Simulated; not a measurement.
Values are calculated unless marked as measured or tabulated.
Pa2+, configuration [Hg] 5f2 6p5 6d1 7p1 (not the ground configuration). Code: a radial shooting solver on a logarithmic mesh with Libxc functionals. Model: scalar-relativistic Kohn-Sham, PBE, spin-polarised, spherical densities, point nucleus; open shells are filled with parallel spins first (spin-orbit coupling, left out, can overturn this in heavy ions).

Local quantities along the radius. ELF = 1/(1 + alpha^2) is the electron localisation function; alpha = (tau - tau_W)/tau_unif compares the Pauli kinetic energy density with that of the uniform gas (summed over spins); r v_xc is r times the local exchange-correlation potential of spin up (hartree bohr). tau is taken from the large components.

r (bohr),ELF,alpha,r v_xc
0.0007603,1.000,0.01878,-0.1497
0.001047,1.000,0.02131,-0.1694
0.001442,0.999,0.02512,-0.1971
0.001986,0.999,0.03114,-0.2336
0.002735,0.998,0.04124,-0.2787
0.003766,0.996,0.05955,-0.3313
0.005186,0.991,0.09610,-0.3877
0.007142,0.969,0.1778,-0.4420
0.009835,0.874,0.3790,-0.4858
0.01354,0.582,0.8473,-0.5150
0.01865,0.341,1.390,-0.5407
0.02569,0.451,1.104,-0.6407
0.03537,0.705,0.6471,-0.8015
0.04871,0.701,0.6528,-0.8939
0.06709,0.402,1.220,-0.8951
0.09313,0.468,1.065,-1.032
0.1282,0.707,0.6438,-1.235
0.1766,0.414,1.190,-1.167
0.2432,0.447,1.113,-1.290
0.3349,0.717,0.6286,-1.514
0.4613,0.408,1.205,-1.300
0.6352,0.473,1.056,-1.290
0.8748,0.617,0.7872,-1.336
1.205,0.368,1.311,-1.178
1.659,0.561,0.8844,-1.196
2.285,0.431,1.148,-1.022
3.146,0.112,2.823,-0.7695
4.333,0.238,1.791,-0.7238
5.967,0.214,1.919,-0.5073
8.217,0.020,6.952,-0.3753
11.32,0.000,95.26,-0.1079

On this mesh the ELF has minima near r = 0.019, 0.079, 0.21, 0.54, 1.2, 3.1 bohr, which separate the shells, and maxima near 0.042 (0.74), 0.13 (0.71), 0.33 (0.72), 0.75 (0.64), 1.9 (0.58), 5.1 (0.28).

Cost: the run behind this took 0.4 s on one thread (processor not recorded).
